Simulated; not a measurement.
Rh+, configuration [Ar] 3d10 4s2 4p5.75 4d8 4f0.25 (fractional occupations, a model configuration).

Calculated with a radial shooting solver on a logarithmic mesh with Libxc functionals: scalar-relativistic Kohn-Sham, PBEsol, spin-polarised, spherical densities, finite nucleus; open shells are filled with parallel spins first (spin-orbit coupling, left out, can overturn this in heavy ions); Fermi nuclear charge, rms radius 4.4945 fm.

Energy parts (hartree):
part                        energy
total                  -4780.86684
kinetic                 4950.77669
electron-nucleus      -11525.72146
Hartree                 1929.91105
exchange-correlation    -135.83312

Orbitals (lengths in bohr, moments of r in powers of bohr; <r^-3> diverges for s and p1/2):
orbital  occ.  eigenvalue (hartree)      <r^4>     <r^2>      <r>    <r^-3>
1s up       1             -846.5418  5.374e-06  0.001439  0.03264         -
1s down     1             -846.5398  5.374e-06  0.001439  0.03264         -
2s up       1             -123.0770  0.0009707   0.02376   0.1420         -
2s down     1             -123.0645  0.0009706   0.02376   0.1420         -
2p up       3             -110.3679  0.0006951   0.01870   0.1237      3243
2p down     3             -110.3574  0.0006950   0.01870   0.1237      3243
3s up       1             -22.30934    0.04709    0.1749   0.3910         -
3s down     1             -22.30085    0.04703    0.1749   0.3909         -
3p up       3             -18.13187    0.05091    0.1774   0.3907     564.5
3p down     3             -18.12232    0.05082    0.1773   0.3907     564.4
3d up       5             -11.44595    0.05109    0.1641   0.3705     76.50
3d down     5             -11.43287    0.05093    0.1640   0.3704     76.50
4s up       1              -3.44276      1.790     1.088   0.9798         -
4s down     1              -3.38450      1.787     1.086   0.9788         -
4p up       3              -2.26431      2.837     1.337    1.080     89.16
4p down  2.75              -2.20456      2.849     1.337    1.080     89.46
4d up       5              -0.61423      14.78     2.717    1.498     6.719
4d down     3              -0.55888      16.48     2.826    1.522     6.595
4f up    0.25              -0.06478      33400     154.8    11.89  0.001278

The highest occupied level is 4f up at -1.763 eV. The density falls to 0.001 e/bohr^3 at r = 3.65 bohr. The electron density at the nucleus is 1.236e+05 e/bohr^3 (large components only). The spin density at the nucleus is -1.4407 e/bohr^3 (1s -0.1869, 2s -0.5307, 3s 0.1954, 4s -0.9185).

Timing: the run behind this took 0.59 s (wall time) on one thread (processor not recorded).
